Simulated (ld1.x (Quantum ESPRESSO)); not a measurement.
## Pseudopotential generation for zirconium (Zr): ultrasoft, PW91, fully relativistic.

The input file (ld1.x (Quantum ESPRESSO) 7.5):

```
&input
   title='Zr', zed=40., rel=2, dft='PW91', iswitch=3,
   config='[Kr] 4d2 5s2 5p0', rel_dist='average',
   nld=5, rlderiv=4.35, eminld=-2.0, emaxld=5.0, deld=0.02
 /
 &inputp
   pseudotype=3, tm=.true., lloc=-1, rcloc=3.50,
   nlcc=.true., rcore=2.35,
   which_augfun='PSQ', rmatch_augfun_nc=.true.,
   file_pseudopw='Zr.UPF', file_wfcaegen='ae.wfc', file_wfcncgen='nc.wfc', file_beta='beta', file_chi='chi', file_wfcusgen='us.wfc'
 /
6
5S  1  0   2.00   0.00  2.45  3.20  0.0
5S  1  0   0.00   0.15  2.45  3.20  0.0
5P  2  1   0.00   0.00  3.40  4.00  0.0
5P  2  1   0.00   0.25  3.40  4.00  0.0
4D  3  2   2.00   0.00  2.40  3.15  0.0
4D  3  2   0.00   0.50  2.40  3.15  0.0
 &test
   configts(1)='4d2 5s2 5p0'
 /
```

Command:

```bash
ld1.x < Zr.in > Zr.out
```

The program printed (shortened: banner, matrices, multipoles, cross overlaps and the repeated all-electron block are left out):

```
Program LD1 v.7.5
     --------------------------- All-electron run ----------------------------

     Zr
     dirac relativistic calculation

     atomic number is 40.00
     dft =PW91   lsd =0 sic =0 latt =0  beta=0.20 tr2=1.0E-14
     Exchange-correlation= PW91
                           (   1   4   2   2   0   0   0)
     mesh =1225 r(mesh) = 100.59681 a.u. xmin = -7.00 dx = 0.01250
     1 Ry =  13.60569312 eV, c = 137.03599908

     n l j   nl                  e(Ry)          e(Ha)          e(eV)
     Spin orbit split results
     1 0 0.5 1S 1( 2.00)     -1309.7433      -654.8717    -17819.9657
     2 0 0.5 2S 1( 2.00)      -181.4500       -90.7250     -2468.7527
     2 1 0.5 2P 1( 2.00)      -166.1180       -83.0590     -2260.1506
     2 1 1.5 2P 1( 4.00)      -159.8042       -79.9021     -2174.2474
     3 0 0.5 3S 1( 2.00)       -29.7344       -14.8672      -404.5577
     3 1 0.5 3P 1( 2.00)       -24.0262       -12.0131      -326.8931
     3 1 1.5 3P 1( 4.00)       -23.0209       -11.5105      -313.2154
     4 0 0.5 4S 1( 2.00)        -4.0079        -2.0039       -54.5296
     4 1 0.5 4P 1( 2.00)        -2.4771        -1.2386       -33.7032
     4 1 1.5 4P 1( 4.00)        -2.3462        -1.1731       -31.9220
     3 2 1.5 3D 1( 4.00)       -12.9520        -6.4760      -176.2207
     3 2 2.5 3D 1( 6.00)       -12.7683        -6.3842      -173.7222
     4 2 1.5 4D 1( 0.80)        -0.2733        -0.1367        -3.7190
     4 2 2.5 4D 1( 1.20)        -0.2639        -0.1319        -3.5899
     5 0 0.5 5S 1( 2.00)        -0.3296        -0.1648        -4.4838
     5 1 0.5 5P 1( 0.00)        -0.1156        -0.0578        -1.5732
     5 1 1.5 5P 1( 0.00)        -0.1085        -0.0542        -1.4756
     Averaged results
     1 0     1S 1( 2.00)     -1309.7433      -654.8717    -17819.9657
     2 0     2S 1( 2.00)      -181.4500       -90.7250     -2468.7527
     2 1     2P 1( 6.00)      -161.9088       -80.9544     -2202.8818
     3 0     3S 1( 2.00)       -29.7344       -14.8672      -404.5577
     3 1     3P 1( 6.00)       -23.3560       -11.6780      -317.7746
     4 0     4S 1( 2.00)        -4.0079        -2.0039       -54.5296
     4 1     4P 1( 6.00)        -2.3899        -1.1949       -32.5158
     3 2     3D 1(10.00)       -12.8418        -6.4209      -174.7216
     4 2     4D 1( 2.00)        -0.2676        -0.1338        -3.6415
     5 0     5S 1( 2.00)        -0.3296        -0.1648        -4.4838
     5 1     5P 1( 0.00)        -0.1108        -0.0554        -1.5081

     final scf error:  5.7E-15 reached in  31 iterations

     Etot =   -7199.232364 Ry,   -3599.616182 Ha,  -97950.546268 eV

     Ekin =    7439.836039 Ry,    3719.918020 Ha,  101224.126039 eV
     Encl =  -17372.659501 Ry,   -8686.329750 Ha, -236367.073901 eV
     Eh   =    2963.095716 Ry,    1481.547858 Ha,   40314.971000 eV
     Exc  =    -229.504618 Ry,    -114.752309 Ha,   -3122.569406 eV

     normalization and overlap integrals

     s(1S/1S) =  1.000000  <r> =   0.0371  <r2> =    0.0019  r(max) =   0.0241
     s(2S/2S) =  1.000000  <r> =   0.1623  <r2> =    0.0311  r(max) =   0.1368
     s(2P/2P) =  1.000000  <r> =   0.1386  <r2> =    0.0236  r(max) =   0.1066
     s(2P/2P) =  1.000000  <r> =   0.1430  <r2> =    0.0250  r(max) =   0.1107
     s(3S/3S) =  1.000000  <r> =   0.4583  <r2> =    0.2410  r(max) =   0.4060
     s(3P/3P) =  1.000000  <r> =   0.4550  <r2> =    0.2415  r(max) =   0.3960
     s(3P/3P) =  1.000000  <r> =   0.4654  <r2> =    0.2525  r(max) =   0.4060
     s(4S/4S) =  1.000000  <r> =   1.2124  <r2> =    1.6680  r(max) =   1.0764
     s(4P/4P) =  1.000000  <r> =   1.3474  <r2> =    2.0856  r(max) =   1.1602
     s(4P/4P) =  1.000000  <r> =   1.3788  <r2> =    2.1844  r(max) =   1.1896
     s(3D/3D) =  1.000000  <r> =   0.4505  <r2> =    0.2456  r(max) =   0.3451
     s(3D/3D) =  1.000000  <r> =   0.4540  <r2> =    0.2493  r(max) =   0.3495
     s(4D/4D) =  1.000000  <r> =   2.2798  <r2> =    6.5190  r(max) =   1.5859
     s(4D/4D) =  1.000000  <r> =   2.3089  <r2> =    6.6948  r(max) =   1.6058
     s(5S/5S) =  1.000000  <r> =   3.7204  <r2> =   15.8332  r(max) =   3.1538
     s(5P/5P) =  1.000000  <r> =   5.1038  <r2> =   30.3285  r(max) =   4.0496
     s(5P/5P) =  1.000000  <r> =   5.2380  <r2> =   31.9236  r(max) =   4.1521

     ------------------------ End of All-electron run ------------------------

     --------------------- Generating US pseudopotential ---------------------

      Generating local potential from pseudized AE potential:
      Matching radius rcloc =   3.5000

      Local pseudo, rcloc= 3.529 Estimated cut-off energy=     1.94 Ry

      Computing core charge for nlcc:

       r > 2.37 : true rho core
       r < 2.37 : rho core = a sin(br)/r    a=   0.88  b=   1.17

      Integrated core pseudo-charge :   2.18

     Fully relativistic calculation: |psi|^2

     Wfc 5S LC norm =  0.99997232 SC norm =  0.00002690 missing  0.00000078

     Wfc 5P LC norm =  0.99998559 SC norm =  0.00001433 missing  0.00000007

     Wfc 5P LC norm =  0.99998632 SC norm =  0.00001201 missing  0.00000167

     Wfc 4D LC norm =  0.99992187 SC norm =  0.00007811 missing  0.00000001

     Wfc 4D LC norm =  0.99992354 SC norm =  0.00007603 missing  0.00000043
      Wfc-us  5S rcutus= 3.194  Estimated cut-off energy=     4.38 Ry
      Wfc-us  5S rcutus= 3.194  Estimated cut-off energy=     5.18 Ry
      Wfc-us  5P rcutus= 3.999  Estimated cut-off energy=     4.66 Ry
      Wfc-us  5P rcutus= 3.999  Estimated cut-off energy=     4.64 Ry
      Wfc-us  5P rcutus= 3.999  Estimated cut-off energy=     5.38 Ry
      Wfc-us  5P rcutus= 3.999  Estimated cut-off energy=     5.30 Ry
      Wfc-us  4D rcutus= 3.115  Estimated cut-off energy=    12.02 Ry
      Wfc-us  4D rcutus= 3.115  Estimated cut-off energy=    12.01 Ry
      Wfc-us  4D rcutus= 3.115  Estimated cut-off energy=    21.51 Ry
      Wfc-us  4D rcutus= 3.115  Estimated cut-off energy=    21.43 Ry

     Q pseudized with Bessel functions
     Expected ecutrho=      72.1569 due to l1=  2   l2=  2

     ------------------- End of pseudopotential generation -------------------

     Computing logarithmic derivative in   4.33790
     Computing logarithmic derivative in   4.33790
     Computing the partial wave expansion
     R is outside the sphere for l=    0 j= 0.50
     R is outside the sphere for l=    0 j= 0.50
     R is outside the sphere for l=    1 j= 0.50
     R is outside the sphere for l=    1 j= 0.50
     R is outside the sphere for l=    1 j= 1.50
     R is outside the sphere for l=    1 j= 1.50
     R is outside the sphere for l=    2 j= 1.50
     R is outside the sphere for l=    2 j= 1.50
     R is outside the sphere for l=    2 j= 2.50
     R is outside the sphere for l=    2 j= 2.50

     ---------------------- Testing the pseudopotential ----------------------

     Zr
     dirac relativistic calculation

     atomic number is 40.00   valence charge is  4.00
     dft =PW91   lsd =0 sic =0 latt =0  beta=0.20 tr2=1.0E-14
     mesh =1225 r(mesh) = 100.59681 xmin = -7.00 dx = 0.01250

     n l  j  nl             e AE (Ry)       e PS (Ry)    De AE-PS (Ry)
     3 2 1.5 4D   1( 0.80)       -0.27334       -0.27334       -0.00000
     3 2 2.5 4D   1( 1.20)       -0.26385       -0.26385        0.00000
     1 0 0.5 5S   1( 2.00)       -0.32955       -0.32955        0.00000
     2 1 0.5 5P   1( 0.00)       -0.11563       -0.11563       -0.00000
     2 1 1.5 5P   1( 0.00)       -0.10846       -0.10846        0.00000

     eps = 2.9E-15  iter =  5

     Etot =   -7199.232364 Ry,   -3599.616182 Ha,  -97950.546268 eV
     Etotps =    -7.017121 Ry,      -3.508560 Ha,     -95.472792 eV

     Ekin =       2.538760 Ry,       1.269380 Ha,      34.541593 eV
     Encl =     -11.496681 Ry,      -5.748341 Ha,    -156.420318 eV
     Ehrt =       4.853987 Ry,       2.426994 Ha,      66.041864 eV
     Ecxc =      -3.412267 Ry,      -1.706133 Ha,     -46.426255 eV
     (Ecc =      -1.270772 Ry,      -0.635386 Ha,     -17.289734 eV)
     Epseu=       0.499080 Ry,       0.249540 Ha,       6.790324 eV

     ---------------------- End of pseudopotential test ----------------------
```

Generation and configuration tests took about 3.9 s on one core of a shared server CPU.

Transferability test of the new file with ld1.x, input:

```
&input
   title='Zr', zed=40., rel=2, dft='PW91', iswitch=2,
   config='[Kr] 4d2 5s2 5p0', rel_dist='average'
 /
 &test
   file_pseudo='Zr.UPF', nconf=8,
   configts(1)='4d2 5s2 5p0',
   configts(2)='4d2 5s1 5p0',
   configts(3)='4d2 5s0 5p0',
   configts(4)='4d1 5s0 5p0',
   configts(5)='4d3 5s0 5p0',
   configts(6)='4d1 5s2 5p1',
   configts(7)='4d3 5s1 5p0',
   configts(8)='4d2.5 5s1.5 5p0'
 /
```

```bash
ld1.x < Zr.test.in > Zr.test.out
```

Pseudopotential blocks of its output, shortened (energy terms left out; the distinct warnings before each block abridged to one line each):

```
     ---------------------- Testing the pseudopotential ----------------------

     n l  j  nl             e AE (Ry)       e PS (Ry)    De AE-PS (Ry)
     3 2 1.5 4D   1( 0.80)       -0.27334       -0.27334       -0.00000
     3 2 2.5 4D   1( 1.20)       -0.26385       -0.26385        0.00000
     1 0 0.5 5S   1( 2.00)       -0.32955       -0.32955        0.00000
     2 1 0.5 5P   1( 0.00)       -0.11563       -0.11563       -0.00000
     2 1 1.5 5P   1( 0.00)       -0.10846       -0.10846        0.00000

     eps = 6.3E-15  iter =  4

     Etot =   -7199.232364 Ry,   -3599.616182 Ha,  -97950.546268 eV
     Etotps =    -7.017121 Ry,      -3.508560 Ha,     -95.472793 eV

     ---------------------- End of pseudopotential test ----------------------

          ---------------------- Testing the pseudopotential ----------------------

     n l  j  nl             e AE (Ry)       e PS (Ry)    De AE-PS (Ry)
     3 2 1.5 4D   1( 0.80)       -0.74392       -0.74613        0.00221
     3 2 2.5 4D   1( 1.20)       -0.73352       -0.73572        0.00220
     1 0 0.5 5S   1( 1.00)       -0.73477       -0.73504        0.00026
     2 1 0.5 5P   1( 0.00)       -0.47136       -0.47194        0.00058
     2 1 1.5 5P   1( 0.00)       -0.45965       -0.46018        0.00053

     eps = 7.3E-15  iter = 16

     Etot =   -7198.703940 Ry,   -3599.351970 Ha,  -97943.356688 eV
     Etotps =    -6.488629 Ry,      -3.244314 Ha,     -88.282294 eV
     dEtot_ae =       0.528424 Ry
     dEtot_ps =       0.528492 Ry,   Delta E=      -0.000068 Ry

     ---------------------- End of pseudopotential test ----------------------

          ---------------------- Testing the pseudopotential ----------------------

     n l  j  nl             e AE (Ry)       e PS (Ry)    De AE-PS (Ry)
     3 2 1.5 4D   1( 0.80)       -1.28203       -1.28956        0.00753  !
     3 2 2.5 4D   1( 1.20)       -1.27057       -1.27807        0.00750  !
     1 0 0.5 5S   1( 0.00)       -1.18298       -1.18478        0.00180
     2 1 0.5 5P   1( 0.00)       -0.87630       -0.87894        0.00264
     2 1 1.5 5P   1( 0.00)       -0.86028       -0.86282        0.00254

     eps = 7.9E-16  iter = 13

     Etot =   -7197.750052 Ry,   -3598.875026 Ha,  -97930.378390 eV
     Etotps =    -5.533793 Ry,      -2.766897 Ha,     -75.291093 eV
     dEtot_ae =       1.482312 Ry
     dEtot_ps =       1.483328 Ry,   Delta E=      -0.001016 Ry

     ---------------------- End of pseudopotential test ----------------------

          Warning: n=3, l=2 expected 0 nodes, found 1
     ---------------------- Testing the pseudopotential ----------------------

     n l  j  nl             e AE (Ry)       e PS (Ry)    De AE-PS (Ry)
     3 2 1.5 4D   1( 0.40)       -2.08619       -2.11471        0.02852  !
     3 2 2.5 4D   1( 0.60)       -2.07242       -2.10040        0.02797  !
     1 0 0.5 5S   1( 0.00)       -1.79924       -1.81109        0.01186  !
     2 1 0.5 5P   1( 0.00)       -1.42817       -1.42958        0.00140
     2 1 1.5 5P   1( 0.00)       -1.40529       -1.40729        0.00200

     eps = 9.4E-15  iter = 19

     Etot =   -7196.082797 Ry,   -3598.041399 Ha,  -97907.694224 eV
     Etotps =    -3.851495 Ry,      -1.925747 Ha,     -52.402257 eV
     dEtot_ae =       3.149567 Ry
     dEtot_ps =       3.165626 Ry,   Delta E=      -0.016059 Ry

     ---------------------- End of pseudopotential test ----------------------

          ---------------------- Testing the pseudopotential ----------------------

     n l  j  nl             e AE (Ry)       e PS (Ry)    De AE-PS (Ry)
     3 2 1.5 4D   1( 1.20)       -0.60815       -0.61295        0.00480
     3 2 2.5 4D   1( 1.80)       -0.59895       -0.60371        0.00476
     1 0 0.5 5S   1( 0.00)       -0.65885       -0.65646       -0.00239
     2 1 0.5 5P   1( 0.00)       -0.41754       -0.41840        0.00086
     2 1 1.5 5P   1( 0.00)       -0.40765       -0.40834        0.00069

     eps = 5.9E-15  iter = 12

     Etot =   -7198.676253 Ry,   -3599.338126 Ha,  -97942.979984 eV
     Etotps =    -6.465607 Ry,      -3.232803 Ha,     -87.969059 eV
     dEtot_ae =       0.556112 Ry
     dEtot_ps =       0.551514 Ry,   Delta E=       0.004597 Ry

     ---------------------- End of pseudopotential test ----------------------

          ---------------------- Testing the pseudopotential ----------------------

     n l  j  nl             e AE (Ry)       e PS (Ry)    De AE-PS (Ry)
     3 2 1.5 4D   1( 0.40)       -0.47556       -0.47839        0.00283
     3 2 2.5 4D   1( 0.60)       -0.46423       -0.46687        0.00265
     1 0 0.5 5S   1( 2.00)       -0.43488       -0.43788        0.00299
     2 1 0.5 5P   1( 0.33)       -0.18524       -0.18428       -0.00097
     2 1 1.5 5P   1( 0.67)       -0.17527       -0.17452       -0.00075

     eps = 7.6E-15  iter = 33

     Etot =   -7199.010816 Ry,   -3599.505408 Ha,  -97947.531948 eV
     Etotps =    -6.794761 Ry,      -3.397381 Ha,     -92.447435 eV
     dEtot_ae =       0.221548 Ry
     dEtot_ps =       0.222360 Ry,   Delta E=      -0.000811 Ry

     ---------------------- End of pseudopotential test ----------------------

          BEWARE! Errors in PS-KS equations
     Warning: n=1, l=0 expected 0 nodes, found 1
     Warning: n=2, l=1 expected 0 nodes, found 2
     ---------------------- Testing the pseudopotential ----------------------

     n l  j  nl             e AE (Ry)       e PS (Ry)    De AE-PS (Ry)
     3 2 1.5 4D   1( 1.20)       -0.17951       -0.17951        0.00000
     3 2 2.5 4D   1( 1.80)       -0.17131       -0.17131        0.00000
     1 0 0.5 5S   1( 1.00)       -0.28563       -0.28512       -0.00051
     2 1 0.5 5P   1( 0.00)       -0.09293       -0.09293        0.00000
     2 1 1.5 5P   1( 0.00)       -0.08724       -0.08724        0.00000

     eps = 2.9E-30  iter =  6

     Etot =   -7199.144229 Ry,   -3599.572114 Ha,  -97949.347126 eV
     Etotps =    -2.079666 Ry,      -1.039833 Ha,     -28.295297 eV
     dEtot_ae =       0.088135 Ry
     dEtot_ps =       4.937455 Ry,   Delta E=      -4.849320 Ry

     ---------------------- End of pseudopotential test ----------------------
```

The test run then stopped with an error in chargeps: “negative rho”.
